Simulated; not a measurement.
The thorium ion Th+, configuration [Rn] 6d1 7s2 (the NIST ground configuration). All-electron calculation, scalar-relativistic Kohn-Sham, PBE, spin-polarised, spherical densities, finite nucleus; open shells are filled with parallel spins first (spin-orbit coupling, left out, can overturn this in heavy ions); Fermi nuclear charge, rms radius 5.7848 fm. Program: a radial shooting solver on a logarithmic mesh with Libxc functionals.

Normalised radial functions P(r) = r R(r), r in bohr:

```
   r/bohr * 6s up, o 6d up (the largest magnitude, 0.952, reaches the edge; | marks zero, & curves that meet)
 0.001688                             o *
 0.002324                             o  *
 0.003176                             o  *
 0.004373                             o   *
 0.005974                             o   *
 0.008228                             o  *
  0.01124                             o *
  0.01548                             &
  0.02132                           * |o
  0.02912                        *    |o
   0.0401                        *    | o
  0.05479                          *  |  o
  0.07545                             |  *o
   0.1031                             |   o  *
    0.142                             |o   *
   0.1939                        * o  |
   0.2671                  *    o     |
   0.3648                          o *|
   0.5024                             |   o         *
   0.6864                             |        o *
   0.9453                  *          |    o
    1.291  *                     o    |
    1.778      *      o               |
     2.43          o       *          |
    3.346              o           *  |
    4.571                     o       *
    6.295                          o  *
      8.6                            o*
    11.84                             &
```

6s up: eigenvalue -53.352 eV, 5 radial nodes at r = 0.0160, 0.0655, 0.168, 0.372, 0.815 bohr, <r> = 1.53 bohr, 90 % of the charge inside 2.17 bohr. 6d up: eigenvalue -9.781 eV, 3 radial nodes at r = 0.160, 0.430, 1.12 bohr, <r> = 2.84 bohr, 90 % of the charge inside 4.25 bohr.

The calculation behind this took 0.44 s of wall time on one thread (processor not recorded).
